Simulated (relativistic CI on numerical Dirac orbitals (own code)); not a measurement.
**Sensitivity of the levels of Bk LXV to α and to the nuclear radius**

Method of calculation: Dirac-Coulomb-Breit CI, KLI orbitals optimised for each configuration, derivatives by finite differences, unscaled Slater integrals, QED left out (own radial code, finite nucleus).

Configuration list (outside the closed core [Ar] 3d10): 4s2.4p3, 4s2.4p2.4d, 4s.4p4, 4s2.4p.4d2, 4p5, 4s2.4p2.4f, 4s.4p3.4d, 4s2.4p.4f2. Levels of other configurations are missing.

With x = (α/α₀)² − 1 an excitation energy changes as ω = ω₀ + qx; K = 2q/ω₀ is the relative enhancement. Terms are leading LS components, so labels can repeat. The field-shift factor is F = δν/δ⟨r²⟩ for the transition from the lowest level.

Lowest level 4s2.4p3 2P°_3/2.

```csv
Level,ω₀ (cm⁻¹),q (cm⁻¹),K,F (GHz/fm²)
4s2.4p2.4d 2D_3/2,1957018,135500,0.138,114
4s2.4p2.4d 2D_5/2,2720110,856100,0.629,144
4s2.4p3 4S°_3/2,3264929,4.863e+06,2.98,-3310
4s2.4p3 2D°_5/2,3327662,4.852e+06,2.92,-3320
4s2.4p3 2P°_1/2,3411850,4.861e+06,2.85,-3310
4s.4p4 4P_5/2,4646233,5.249e+06,2.26,-23400
4s2.4p2.4f 2F°_5/2,4819013,874200,0.363,198
4s.4p4 2S_1/2,4840828,5.254e+06,2.17,-22800
4s.4p4 2P_3/2,4855942,5.225e+06,2.15,-21500
4s2.4p2.4f 2F°_7/2,5050780,1.069e+06,0.423,268
4s2.4p2.4d 4F_5/2,5212168,4.991e+06,1.92,-3200
4s2.4p2.4d 4D_1/2,5223178,4.998e+06,1.91,-3230
4s2.4p2.4d 4F_3/2,5225521,5.002e+06,1.91,-3550
4s2.4p2.4d 2G_7/2,5280326,4.989e+06,1.89,-3150
4s2.4p2.4d 2D_5/2,5471591,5.004e+06,1.83,-3460
4s2.4p2.4d 2D_3/2,5507504,5.032e+06,1.83,-5200
4s2.4p2.4d 2P_1/2,5512940,5.023e+06,1.82,-4170
4s2.4p2.4d 4D_7/2,5873566,5.693e+06,1.94,-3090
4s2.4p2.4d 2G_9/2,5949843,5.688e+06,1.91,-3090
4s2.4p2.4d 2P_3/2,5968024,5.718e+06,1.92,-3330
4s2.4p2.4d 2F_5/2,5990672,5.717e+06,1.91,-3200
4s2.4p2.4d 4P_5/2,6116339,5.688e+06,1.86,-3440
4s2.4p2.4d 2F_7/2,6132111,5.707e+06,1.86,-3100
```

At this charge energies of transitions that change n are usually good to better than 1 %, and those within a shell (Δn = 0) to a few per cent.
